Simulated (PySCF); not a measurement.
Species: C₂H₄N₂Si₂.
Numbering: `[N:1]#[C:2][SiH2:3][SiH2:4][C:5]#[N:6]` (hydrogens: H7, H8 on Si3; H9, H10 on Si4)

Cartesian coordinates in Å at the PBE0-D3(BJ)/def2-SVP level; atoms count from 1:
```
atom  x, y, z in Å
N1    -2.2976    2.0212   -0.4869
C2    -1.8445    0.9564   -0.4082
Si3   -1.0662   -0.7183   -0.2374
Si4    0.9337   -0.3816    0.9450
C5     2.0073    0.6587   -0.1517
N6     2.6534    1.3040   -0.8668
H7    -2.0115   -1.5851    0.5198
H8    -0.8091   -1.2593   -1.5996
H9     1.6478   -1.6644    1.1949
H10    0.6985    0.3632    2.2115
```

Theory: PBE0-D3(BJ)/def2-SVP geometry optimisation, gas phase in PySCF 2.14.0.

Take the most abundant isotopes and a rigid rotor. The values belong to one conformer with, in the numbering `[N:1]#[C:2][SiH2:3][SiH2:4][C:5]#[N:6]`, C2–Si3–Si4–C5 -65°.

Question: Give the principal moments of inertia and the rotational constants in MHz.

Answer: Ia = 163.00, Ib = 360.04, Ic = 460.46 u·Å²; 505379 MHz·u·Å²/I gives A = 3101, B = 1404, C = 1098 MHz.

Question: What kind of rotor is it?

Answer: An asymmetric top. Ray's parameter κ = (2B − A − C)/(A − C) = -0.694; −1 is the prolate and +1 the oblate limit.

Question: What does the inertial defect say?

Answer: Not planar: Δ = Ic − Ia − Ib = -62.58 u·Å². For a rigid frame Δ = −2 Σ m c², so Σ m c² = 31.29 u·Å² lies off the ab plane: 8.28 from hydrogen and 23.01 from heavier atoms. The atom farthest from that plane is 2.02 Å away.

Question: Give the other two planar moments, Paa and Pbb, and the rms extents of the mass along the axes.

Answer: Paa = Σ m a² = (Ib + Ic − Ia)/2 = 328.75 and Pbb = Σ m b² = (Ia + Ic − Ib)/2 = 131.70 u·Å². With the mass M = 111.99 u, the rms extents √(P/M) along a, b and c are 1.71, 1.08, 0.53 Å.

Question: List the rotational levels J(Ka,Kc) to J = 5 (K).

Answer: Above 0(0,0), as E/k:
J = 1: 1(0,1) 0.120, 1(1,1) 0.201, 1(1,0) 0.216
J = 2: 2(0,2) 0.358, 2(1,2) 0.427, 2(1,1) 0.471, 2(2,1) 0.715, 2(2,0) 0.717
J = 3: 3(0,3) 0.711, 3(1,3) 0.764, 3(1,2) 0.852, 3(2,2) 1.075, 3(2,1) 1.084, 3(3,1) 1.520, 3(3,0) 1.521
J = 4: 4(0,4) 1.175, 4(1,4) 1.211, 4(1,3) 1.357, 4(2,3) 1.554, 4(2,2) 1.580, 4(3,2) 2.004, 4(3,1) 2.005, 4(4,1) 2.622, 4(4,0) 2.622
J = 5: 5(0,5) 1.745, 5(1,5) 1.768, 5(1,4) 1.985, 5(2,4) 2.150, 5(2,3) 2.206, 5(3,3) 2.609, 5(3,2) 2.613, 5(4,2) 3.227, 5(4,1) 3.227, 5(5,1) 4.022, 5(5,0) 4.022

Question: Predict some low-J microwave lines.

Answer: The dipole components are |μa| = 0.00 D, |μb| = 5.20 D, |μc| = 0.00 D; the symmetry axis of this C2 structure is b, so μa and μc vanish by symmetry and there are no a-type or c-type lines. Some lines, for components of 0.1 D or more:

| type | branch | J(Ka,Kc) | MHz | lower level (cm⁻¹) |
| --- | --- | --- | --- | --- |
| b | Q | 1(1,0) ← 1(0,1) | 2003 | 0.083 |
| b | R | 3(1,2) ← 2(2,1) | 2847 | 0.497 |
| b | R | 2(0,2) ← 1(1,1) | 3268 | 0.140 |
| b | R | 1(1,1) ← 0(0,0) | 4198 | 0.000 |
| b | R | 5(2,3) ← 4(3,2) | 4212 | 1.393 |
| b | Q | 3(2,1) ← 3(1,2) | 4842 | 0.592 |
| b | Q | 2(2,0) ← 2(1,1) | 5129 | 0.327 |
| b | R | 4(1,3) ← 3(2,2) | 5875 | 0.747 |
| b | R | 2(1,2) ← 1(0,1) | 6393 | 0.083 |
| b | Q | 3(2,2) ← 3(1,3) | 6490 | 0.531 |
| b | Q | 4(2,3) ← 4(1,4) | 7141 | 0.842 |
| b | Q | 5(2,4) ← 5(1,5) | 7960 | 1.229 |
| b | Q | 5(3,2) ← 5(2,3) | 8477 | 1.533 |
| b | Q | 4(3,1) ← 4(2,2) | 8857 | 1.098 |
| b | R | 5(1,4) ← 4(2,3) | 8974 | 1.080 |
| b | Q | 3(3,1) ← 3(2,2) | 9272 | 0.747 |
| b | Q | 5(3,3) ← 5(2,4) | 9555 | 1.495 |
| b | R | 2(2,0) ← 1(1,1) | 10743 | 0.140 |
| b | R | 5(0,5) ← 4(1,4) | 11116 | 0.842 |
| b | R | 5(1,5) ← 4(0,4) | 12366 | 0.817 |
| b | R | 3(2,2) ← 2(1,1) | 12594 | 0.327 |
| b | Q | 5(4,1) ← 5(3,2) | 12793 | 1.816 |
| b | Q | 4(4,0) ← 4(3,1) | 12869 | 1.393 |
| b | R | 3(2,1) ← 2(1,2) | 13698 | 0.297 |
| b | R | 4(3,2) ← 3(2,1) | 19159 | 0.754 |
| b | R | 5(2,3) ← 4(1,4) | 20722 | 0.842 |
| b | R | 5(3,2) ← 4(2,3) | 22057 | 1.080 |

Stationary, but not proved a minimum. Zero-point vibration and centrifugal distortion are left out. Quadrupole hyperfine structure (14N) is left out.

Hardware: one thread of an Arm Neoverse V1, shared host. Cost: 91 s, 0.44 GiB resident at most. This is the geometry optimisation.
